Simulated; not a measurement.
All-electron atom: Ac3+ in [Rn].

Calculated with a radial shooting solver on a logarithmic mesh with Libxc functionals: scalar-relativistic Kohn-Sham, PBE, spin-polarised, spherical densities, point nucleus.

Energy parts (Ry):
total: -51405.2128
kinetic: 59732.8274
electron-nucleus: -129379.7135
Hartree: 19130.0923
exchange-correlation: -888.4190

Orbitals (lengths in bohr, moments of r in powers of bohr; r(max) is where P^2 peaks):
orbital  occ.  eigenvalue (Ry)    r(max)       <r^4>   <1/r>
1s          2        -7875.144  0.008602   2.325e-07   116.0
2s          2        -1455.119   0.05075  0.00003237   27.31
2p          6        -1221.551   0.04303  0.00002864   23.16
3s          2        -364.0775    0.1434    0.001146   10.09
3p          6        -298.7003    0.1455    0.001339   8.908
3d         10        -239.2458    0.1188    0.001031   8.296
4s          2        -91.68395    0.3202     0.02367   4.385
4p          6        -70.31141    0.3409     0.03252   3.884
4d         10        -47.86955    0.3445     0.04156   3.507
4f         14        -23.72622    0.3020     0.05183   3.154
5s          2        -20.92957    0.6737      0.4561   1.944
5p          6        -14.48520    0.7485      0.7573   1.679
5d         10         -7.49873    0.8565       1.678   1.372
6s          2         -4.56989     1.460       11.23  0.8241
6p          6         -3.03129     1.736       24.76  0.6679

The highest occupied level is 6p at -41.243 eV. For comparison, the ionisation energy in NIST's Atomic Spectra Database is 45 eV (semi-empirical). In exact Kohn-Sham theory the highest level is minus the ionisation energy, but local and semilocal functionals leave it too shallow, through self-interaction and a potential that decays too fast; potentials with the right tail come closer.

Beside tabulated values, note that scalar-relativistic runs lack spin-orbit coupling.

Timing: the run behind this took 0.45 s of wall time on one thread (processor not recorded).
